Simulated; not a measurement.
Consider the redistribution: `C[O][SnH]([F])[O]C` + `F[Si](Cl)(Cl)[GeH3]` → `C[O][SnH]([Cl])[O]C` + `F[Si](F)(Cl)[GeH3]`.

Gas-phase electronic energies from the program, PBE0-D4/def2-TZVP geometries. CCSD(T)/CBS is the MP2 limit (def2-TZVPP, def2-QZVPP) plus CCSD(T) − MP2 in def2-TZVPP, frozen cores. DFT in def2-TZVPP. B3LYP here is the variant with VWN-RPA as its local correlation; programs differ in this. def2 core potentials past Kr. For Ge, Sn outer-core shells are correlated without core-valence functions, which leaves a few kJ/mol of doubt a bond. Scalar relativity is left out up to krypton. Each species was taken in one conformer, which may not be the lowest.

`C[O][SnH]([F])[O]C`:

Cartesian coordinates in Å:
```
C 0.836 -1.067 -1.986
O 1.529 -1.149 -0.755
Sn 1.005 -0.053 0.748
F 1.279 1.788 0.278
O -0.926 -0.206 0.876
C -1.730 0.862 1.334
H -0.246 -1.181 -1.860
H 1.196 -1.879 -2.622
H 1.031 -0.117 -2.497
H 1.925 -0.424 2.116
H -1.485 1.810 0.844
H -1.645 1.001 2.419
H -2.770 0.615 1.105
```

`F[Si](Cl)(Cl)[GeH3]`:

Z-matrix (Å, degrees):
```
Si
Cl 1 2.038
Cl 1 2.038 2 108.8
F 1 1.589 2 107.0 3 115.4
Ge 1 2.370 2 111.5 3 -123.3
H 5 1.533 1 108.3 2 61.2
H 5 1.534 1 109.2 2 -58.6
H 5 1.534 1 109.2 2 -179.1
```

`C[O][SnH]([Cl])[O]C`:

Cartesian coordinates in Å:
```
C 1.341 0.718 1.822
O 0.179 0.112 1.300
Sn -0.850 0.891 -0.155
Cl 0.705 1.912 -1.552
O -1.635 -0.620 -1.076
C -0.817 -1.674 -1.543
H 1.106 1.604 2.424
H 2.048 1.012 1.038
H 1.833 -0.011 2.470
H -2.076 1.962 0.305
H -0.117 -1.336 -2.317
H -0.245 -2.141 -0.734
H -1.472 -2.430 -1.983
```

`F[Si](F)(Cl)[GeH3]`:

```xyz
8

F    -0.942   -1.705    1.169
Si   -0.751   -0.835   -0.141
F    -0.328   -1.841   -1.291
Cl   -2.565   -0.061   -0.637
Ge    0.889    0.842    0.176
H     2.230    0.188    0.533
H     1.029    1.646   -1.122
H     0.437    1.765    1.313
```

| level | ΔE (kJ/mol) | difference from CCSD(T)/CBS |
| --- | --- | --- |
| PBE-D4 | -73.2 | 10.0 |
| r2SCAN-D4 | -80.5 | 2.7 |
| B3LYP-D4 | -81.7 | 1.5 |
| B2PLYP | -82.6 | 0.6 |
| r2SCAN | -80.3 | 2.9 |
| MP2/def2-TZVPP | -84.3 | -1.1 |
| MP2/def2-QZVPP | -83.2 | 0.0 |
| HF/CBS(def2) | -94.7 | -11.5 |
| MP2/CBS(def2) | -82.3 | 0.9 |
| CCSD/CBS(def2) | -85.2 | -2.0 |
| CCSD(T)/CBS | -83.2 | 0 |

Largest T1 diagnostic among the species: 0.014.

In def2-TZVPP, CCSD(T) changes the Hartree–Fock value by +9.5 kJ/mol (the triples alone add +2.0 kJ/mol) and MP2 changes it by +10.4 kJ/mol. From PBE to PBE0 (25 % exact exchange), in def2-TZVPP and without D4, ΔE moves by −6.4 kJ/mol.

CCSD(T)/CBS has its own doubt, a few kJ/mol and more with outer-core shells, so smaller differences from it don't rank the levels.

Wall-clock times of runs on species here (8 to 13 atoms): PBE-D4/def2-TZVPP single point (4 runs), 2.5 to 4.8 s each on 2 to 4 threads, plus one NVIDIA H100 GPU for 2 of the runs; r2SCAN-D4/def2-TZVPP single point (4 runs), 4.2 to 6.5 s each on 2 to 4 threads, plus one NVIDIA H100 GPU for 2 of the runs; PBE0-D4/def2-TZVP relaxation (4 runs), 30 to 56 s each on 2 to 4 threads, plus one NVIDIA H100 GPU for 2 of the runs; PBE0-D4/def2-TZVP vibrational analysis (2 runs), 2.1 to 2.3 min each on 4 threads. They ran on various AMD EPYC and Arm Neoverse processors. The hosts and some GPUs were shared with other jobs. The program was a development build.
